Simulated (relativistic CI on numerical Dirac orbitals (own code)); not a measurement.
# Bk50+: sensitivity of the levels to the model

Base calculation: Dirac-Coulomb-Breit CI, separate exchange-only KLI orbitals for each configuration, model QED (radiative potential, 1s self-energy scaled to tabulated hydrogen-like ionisation energies), unscaled Slater integrals.

Configurations in the expansion (outside the closed core [Ar] 3d10): 4s2 4p6 4d10 4f, 4s2 4p6 4d9 4f2, 4s2 4p5 4d10 4f2, 4s2 4p6 4d10 5s, 4s2 4p6 4d10 5p, 4s 4p6 4d10 4f2, 4s2 4p6 4d9 4f 5s, 4s2 4p6 4d10 5d, 4s2 4p6 4d10 5f, 4s2 4p6 4d9 4f 5p, 4s2 4p6 4d10 5g, 4s2 4p6 4d10 6s, 4s2 4p5 4d10 4f 5s, 4s2 4p6 4d10 6p, 4s2 4p6 4d9 4f 5f, 4s2 4p6 4d10 6d, 4s2 4p6 4d10 6f, 4s 4p6 4d10 5s2, 4s2 4p6 4d10 7s, 4s2 4p6 4d10 7p, 4s 4p6 4d10 4f 5p, 4s 4p6 4d10 5p2, 4s2 4p6 4d10 8s, 4p6 4d10 4f3, 4p6 4d9 4f4, 4p5 4d10 4f4, 4p6 4d9 4f3 5s. Double excitations out of closed p, d and f shells are left out; levels of such configurations are missing from the list, as are those of other unlisted configurations, and high levels can miss mixing partners. These lack a partner that the ground configuration has and come out too high: 4s2 4p6 4d9 4f 5p, 4s2 4p5 4d10 4f 5s, 4s2 4p6 4d9 4f 5f.

Variants: (1) non-relativistic limit. Shifts of the energy above 4s2 4p6 4d10 4f 2F°_5/2, in cm⁻¹, for the lowest level and the first level of each name with at least 55 % of one term (blank where a level changes its place among those of its configuration and J or its character, or is not in the variant):

```json
{"Level": "4s2 4p6 4d10 4f 2F°_5/2", "Base": "0", "Δ(1)": "0"}
{"Level": "4s2 4p6 4d10 4f 2F°_7/2", "Base": "168345", "Δ(1)": "-168345"}
{"Level": "4s2 4p6 4d9 4f2 4F_3/2", "Base": "2487189", "Δ(1)": "-83445"}
{"Level": "4s2 4p6 4d9 4f2 4P_1/2", "Base": "2614314", "Δ(1)": ""}
{"Level": "4s2 4p6 4d9 4f2 4K_15/2", "Base": "2676340", "Δ(1)": "-211011"}
{"Level": "4s2 4p6 4d9 4f2 2L_17/2", "Base": "2724295", "Δ(1)": ""}
{"Level": "4s2 4p6 4d9 4f2 2D_3/2", "Base": "2736474", "Δ(1)": "-237832"}
{"Level": "4s2 4p6 4d9 4f2 4K_17/2", "Base": "2847405", "Δ(1)": ""}
```

At this charge energies of transitions that change n are usually good to better than 1 %, and those within a shell (Δn = 0) to a few per cent.

Ionisation energy from the two ground configurations alone: base 2685.13 eV. The NIST ASD value (theoretical) is 2670 eV.

LS names give the leading component of a level, which can be under half, so a name can repeat, a term be missing and a line seem to break the LS rules.

Time and hardware: of two timed runs behind this, the shorter needed 1.4 s of wall time and the longer 2.4 s, on one thread of Intel Xeon 6975P-C (Granite Rapids). The hosts were shared with other jobs.
